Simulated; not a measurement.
Reactions of AlBH₆Si, SMILES `[BH2][AlH][SiH3]`.

Gas-phase electronic energies from the program, PBE0-D4/def2-TZVP geometries. CCSD(T)/CBS adds triple-zeta CCSD(T) − MP2 to the extrapolated MP2 energy (def2 sets, frozen cores). This one scheme is used for every species. For Ga, Se outer-core shells are correlated without core-valence functions, which leaves a few kJ/mol of doubt a bond. Scalar relativity is left out up to krypton. One conformer a species, not always the lowest. Close contacts that the SMILES don't draw, and that count in the energies: Se···B 2.27 Å in `BC(N)=[Se]`.

```csv
reaction,CCSD/CBS(def2) (kJ/mol)
`[BH2][AlH][SiH3]` + `[CH3][GaH2]` → `B[CH2][GaH2]` + `[AlH2][SiH3]`,-62
`[BH2][AlH][SiH3]` + `[CH3][AlH][C](=O)S` → `[BH2][AlH][AlH][CH3]` + `O=C([SiH3])S`,16
`[BH2][AlH][SiH3]` + `C=N` → `C=[N][AlH][SiH3]` + BH₃,-105
`[BH2][AlH][SiH3]` + `NC(Cl)=[Se]` → `BC(N)=[Se]` + `[SiH3][AlH][Cl]`,-313
`[BH2][AlH][SiH3]` + PH₃ → `[SiH3][AlH][PH2]` + BH₃,-74
`[BH2][AlH][SiH3]` + `FCN[SiH2][SiH3]` → `BN[SiH2][SiH3]` + `F[CH2][AlH][SiH3]`,-176
`[BH2][AlH][SiH3]` + H₂O → `[BH2][AlH][OH]` + SiH₄,-134
`[BH2][AlH][SiH3]` + `CBNC` → `BN(C)BC` + `[AlH2][SiH3]`,-126
`[BH2][AlH][SiH3]` + `C=N[SiH2]N` → `C=N[SiH2][AlH][SiH3]` + `BN`,-112
`[BH2][AlH][SiH3]` + `CB([SiH3])S` → `BB([SiH3])S` + `[CH3][AlH][SiH3]`,-23
```

Give the CCSD(T)/CBS values in the same order. (An estimate is asked.)

The calculation gave: -64, 16, -106, -313, -76, -177, -132, -128, -116, -24 kJ/mol.

Largest T1 diagnostic: 0.018, for `BC(N)=[Se]`.

Wall-clock times of runs on species here (3 to 14 atoms): PBE0-D4/def2-TZVP relaxation (29 runs), 0.8 s to 4 min each; PBE0-D4/def2-TZVP vibrational analysis (25 runs), 0.8 s to 3.4 min each. They ran on 2 to 4 threads of various AMD EPYC, Arm Neoverse and Intel Xeon processors (where recorded). Some hosts were shared, and the program was a development build.
